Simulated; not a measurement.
Born–Oppenheimer molecular dynamics of CH₇ClNOSi (12 atoms, charge 0, multiplicity 2). It starts at the highest image of a converged band, a first-order saddle point between two minima.

All numbers below come from UKS PBE-D4/6-31G*.

```yaml
ensemble: NVE (velocity Verlet)
time_step: 0.5 fs
steps_asked: 200
starting_velocities_drawn_for: 300 K
seed: 3361
```

Frames 0.5 fs apart, positions in Å, forces in eV/Å.

Velocities at 25 fs (Å/ps):

```
Si 0.99 0.54 -1.98
H -0.06 20.77 31.91
N -2.23 -1.16 -1.15
H -0.16 2.27 2.42
H 4.73 -4.17 -6.00
H 6.96 -5.49 -17.55
O -0.93 1.93 0.13
C 6.72 2.29 3.85
H -9.41 3.13 8.40
H 3.72 -12.45 12.74
H -20.83 2.96 9.01
Cl -1.34 -1.81 -0.51
```

```xyz
12
Properties=species:S:1:pos:R:3:forces:R:3 time_fs=25 energy_less_start_eV=0.168 T=171
Si 0.143 0.032 -0.086 -0.17 0.37 0.55
H 0.187 0.179 1.448 -0.04 -0.15 -0.70
N 1.709 0.268 -0.728 0.47 -0.05 -0.82
H 2.361 -0.442 -0.402 0.46 -0.03 0.10
H 1.909 0.473 -1.726 -0.37 -0.09 0.68
H -0.755 1.039 -0.725 -0.16 -0.06 -0.05
O -0.407 -1.579 -0.342 -0.12 0.54 -0.34
C -1.357 -2.062 0.537 0.36 -1.10 0.55
H -0.884 -2.080 1.578 -0.08 0.00 0.41
H -2.285 -1.533 0.689 -0.60 1.00 -0.24
H -1.621 -3.105 0.327 0.25 -0.31 -0.24
Cl -0.706 -1.224 3.384 0.02 -0.11 0.09
12
Properties=species:S:1:pos:R:3:forces:R:3 time_fs=25.5 energy_less_start_eV=0.192 T=152
Si 0.144 0.032 -0.087 -0.20 0.41 0.75
H 0.187 0.189 1.463 -0.06 -0.19 -0.92
N 1.708 0.268 -0.728 0.55 -0.05 -0.88
H 2.361 -0.441 -0.401 0.44 -0.02 0.10
H 1.911 0.471 -1.728 -0.39 -0.10 0.74
H -0.752 1.036 -0.734 -0.17 -0.06 -0.04
O -0.408 -1.578 -0.342 -0.11 0.53 -0.32
C -1.353 -2.061 0.539 0.20 -1.21 0.56
H -0.889 -2.079 1.583 -0.02 -0.01 0.40
H -2.284 -1.538 0.695 -0.61 1.07 -0.26
H -1.631 -3.104 0.331 0.34 -0.26 -0.24
Cl -0.707 -1.225 3.384 0.02 -0.10 0.10
12
Properties=species:S:1:pos:R:3:forces:R:3 time_fs=26 energy_less_start_eV=0.213 T=137
Si 0.144 0.033 -0.088 -0.23 0.44 0.91
H 0.187 0.199 1.476 -0.07 -0.23 -1.10
N 1.707 0.267 -0.729 0.64 -0.10 -0.86
H 2.363 -0.439 -0.400 0.41 0.02 0.09
H 1.912 0.469 -1.728 -0.40 -0.09 0.73
H -0.749 1.033 -0.743 -0.18 -0.05 -0.02
O -0.408 -1.577 -0.342 -0.10 0.50 -0.29
C -1.350 -2.060 0.542 -0.01 -1.28 0.58
H -0.894 -2.077 1.588 0.03 -0.02 0.38
H -2.284 -1.541 0.700 -0.54 1.09 -0.29
H -1.641 -3.103 0.335 0.43 -0.18 -0.24
Cl -0.707 -1.226 3.384 0.03 -0.10 0.11
12
Properties=species:S:1:pos:R:3:forces:R:3 time_fs=26.5 energy_less_start_eV=0.227 T=125
Si 0.145 0.033 -0.089 -0.25 0.48 1.02
H 0.187 0.208 1.486 -0.07 -0.26 -1.24
N 1.706 0.266 -0.730 0.72 -0.18 -0.75
H 2.365 -0.438 -0.398 0.35 0.08 0.07
H 1.912 0.466 -1.727 -0.39 -0.07 0.64
H -0.747 1.030 -0.752 -0.18 -0.05 -0.01
O -0.409 -1.576 -0.342 -0.09 0.47 -0.24
C -1.346 -2.059 0.544 -0.28 -1.29 0.60
H -0.899 -2.075 1.595 0.07 -0.02 0.35
H -2.286 -1.541 0.705 -0.41 1.04 -0.32
H -1.649 -3.103 0.338 0.51 -0.10 -0.23
Cl -0.708 -1.227 3.383 0.03 -0.09 0.12
12
Properties=species:S:1:pos:R:3:forces:R:3 time_fs=27 energy_less_start_eV=0.236 T=118
Si 0.145 0.033 -0.090 -0.27 0.52 1.11
H 0.186 0.217 1.493 -0.08 -0.28 -1.34
N 1.706 0.266 -0.731 0.78 -0.28 -0.57
H 2.369 -0.437 -0.396 0.28 0.15 0.04
H 1.911 0.463 -1.724 -0.36 -0.03 0.48
H -0.745 1.027 -0.761 -0.18 -0.05 0.00
O -0.409 -1.575 -0.342 -0.09 0.42 -0.20
C -1.343 -2.059 0.546 -0.58 -1.26 0.62
H -0.903 -2.074 1.602 0.10 -0.02 0.30
H -2.288 -1.538 0.709 -0.22 0.96 -0.35
H -1.656 -3.104 0.340 0.58 -0.03 -0.22
Cl -0.709 -1.228 3.383 0.03 -0.09 0.13
12
Properties=species:S:1:pos:R:3:forces:R:3 time_fs=27.5 energy_less_start_eV=0.240 T=115
Si 0.146 0.034 -0.091 -0.29 0.56 1.15
H 0.185 0.225 1.497 -0.08 -0.30 -1.40
N 1.705 0.265 -0.732 0.84 -0.40 -0.33
H 2.373 -0.435 -0.394 0.20 0.22 0.01
H 1.910 0.461 -1.720 -0.31 0.01 0.26
H -0.743 1.023 -0.770 -0.18 -0.06 0.01
O -0.410 -1.573 -0.342 -0.09 0.37 -0.14
C -1.340 -2.059 0.549 -0.88 -1.17 0.64
H -0.908 -2.072 1.610 0.13 -0.02 0.24
H -2.291 -1.533 0.712 -0.01 0.83 -0.38
H -1.662 -3.104 0.342 0.64 0.05 -0.21
Cl -0.709 -1.228 3.383 0.03 -0.09 0.14
12
Properties=species:S:1:pos:R:3:forces:R:3 time_fs=28 energy_less_start_eV=0.240 T=116
Si 0.146 0.034 -0.091 -0.31 0.59 1.17
H 0.184 0.232 1.498 -0.08 -0.31 -1.43
N 1.704 0.264 -0.734 0.87 -0.51 -0.05
H 2.377 -0.433 -0.392 0.13 0.28 -0.02
H 1.907 0.458 -1.715 -0.26 0.07 0.00
H -0.742 1.020 -0.779 -0.17 -0.06 0.03
O -0.410 -1.572 -0.343 -0.09 0.30 -0.08
C -1.337 -2.059 0.551 -1.16 -1.05 0.66
H -0.912 -2.071 1.619 0.14 -0.01 0.18
H -2.295 -1.526 0.715 0.22 0.69 -0.40
H -1.666 -3.104 0.344 0.68 0.10 -0.20
Cl -0.710 -1.229 3.383 0.03 -0.10 0.15
12
Properties=species:S:1:pos:R:3:forces:R:3 time_fs=28.5 energy_less_start_eV=0.235 T=119
Si 0.146 0.035 -0.091 -0.32 0.62 1.15
H 0.183 0.238 1.495 -0.08 -0.31 -1.43
N 1.704 0.263 -0.735 0.89 -0.61 0.25
H 2.382 -0.430 -0.390 0.07 0.34 -0.05
H 1.904 0.455 -1.711 -0.19 0.12 -0.27
H -0.741 1.016 -0.788 -0.16 -0.07 0.04
O -0.411 -1.571 -0.343 -0.09 0.23 -0.01
C -1.334 -2.060 0.554 -1.41 -0.90 0.66
H -0.916 -2.070 1.628 0.15 0.00 0.11
H -2.297 -1.518 0.716 0.43 0.53 -0.42
H -1.668 -3.104 0.345 0.70 0.14 -0.18
Cl -0.711 -1.230 3.382 0.03 -0.10 0.15
12
Properties=species:S:1:pos:R:3:forces:R:3 time_fs=29 energy_less_start_eV=0.227 T=126
Si 0.147 0.035 -0.092 -0.33 0.65 1.10
H 0.182 0.244 1.489 -0.08 -0.31 -1.39
N 1.704 0.262 -0.736 0.88 -0.69 0.52
H 2.387 -0.427 -0.388 0.02 0.37 -0.07
H 1.901 0.453 -1.707 -0.13 0.17 -0.53
H -0.741 1.013 -0.797 -0.15 -0.07 0.05
O -0.411 -1.569 -0.343 -0.10 0.16 0.06
C -1.331 -2.060 0.557 -1.60 -0.72 0.65
H -0.919 -2.068 1.638 0.16 0.01 0.04
H -2.299 -1.508 0.716 0.61 0.37 -0.42
H -1.669 -3.103 0.345 0.70 0.16 -0.16
Cl -0.711 -1.231 3.382 0.03 -0.11 0.15
12
Properties=species:S:1:pos:R:3:forces:R:3 time_fs=29.5 energy_less_start_eV=0.213 T=136
Si 0.147 0.036 -0.092 -0.35 0.67 1.01
H 0.180 0.249 1.480 -0.08 -0.30 -1.31
N 1.704 0.261 -0.737 0.86 -0.73 0.73
H 2.392 -0.422 -0.386 -0.01 0.39 -0.08
H 1.897 0.451 -1.704 -0.08 0.21 -0.74
H -0.741 1.009 -0.805 -0.14 -0.08 0.07
O -0.412 -1.568 -0.343 -0.11 0.08 0.13
C -1.329 -2.061 0.560 -1.73 -0.52 0.62
H -0.922 -2.067 1.647 0.16 0.02 -0.03
H -2.299 -1.497 0.716 0.76 0.22 -0.41
H -1.668 -3.103 0.345 0.69 0.16 -0.15
Cl -0.712 -1.232 3.382 0.03 -0.12 0.15
12
Properties=species:S:1:pos:R:3:forces:R:3 time_fs=30 energy_less_start_eV=0.193 T=152
Si 0.147 0.037 -0.092 -0.36 0.68 0.88
H 0.179 0.253 1.467 -0.08 -0.28 -1.18
N 1.704 0.260 -0.738 0.83 -0.73 0.85
H 2.397 -0.417 -0.385 -0.02 0.38 -0.08
H 1.893 0.449 -1.703 -0.05 0.22 -0.86
H -0.741 1.004 -0.814 -0.12 -0.09 0.08
O -0.413 -1.566 -0.343 -0.11 0.00 0.21
C -1.327 -2.062 0.563 -1.79 -0.31 0.58
H -0.925 -2.066 1.657 0.16 0.03 -0.09
H -2.297 -1.486 0.714 0.86 0.08 -0.39
H -1.666 -3.101 0.345 0.65 0.14 -0.13
Cl -0.713 -1.233 3.382 0.03 -0.13 0.15
12
Properties=species:S:1:pos:R:3:forces:R:3 time_fs=30.5 energy_less_start_eV=0.168 T=171
Si 0.147 0.037 -0.092 -0.37 0.67 0.70
H 0.177 0.257 1.452 -0.07 -0.26 -1.01
N 1.704 0.259 -0.739 0.79 -0.69 0.86
H 2.402 -0.410 -0.383 0.00 0.35 -0.08
H 1.889 0.448 -1.704 -0.03 0.22 -0.88
H -0.742 1.000 -0.822 -0.10 -0.09 0.09
O -0.413 -1.565 -0.343 -0.12 -0.08 0.28
C -1.325 -2.063 0.566 -1.79 -0.09 0.52
H -0.927 -2.064 1.666 0.15 0.04 -0.15
H -2.293 -1.474 0.711 0.91 -0.05 -0.36
H -1.662 -3.100 0.345 0.61 0.09 -0.12
Cl -0.713 -1.234 3.382 0.03 -0.13 0.14
```

Of the whole run (100 fs, mean temperature of the second half 216 K): The conserved energy stayed within 0.15 meV per atom of its start (net change 0.038 meV per atom), so the integration is sound. A run of 0.1 ps of so small a system gives no equilibrium averages.

Time of the run: 6.6 min on 4 threads of Arm Neoverse V1, with other jobs on the host, peak memory 0.2 GiB.
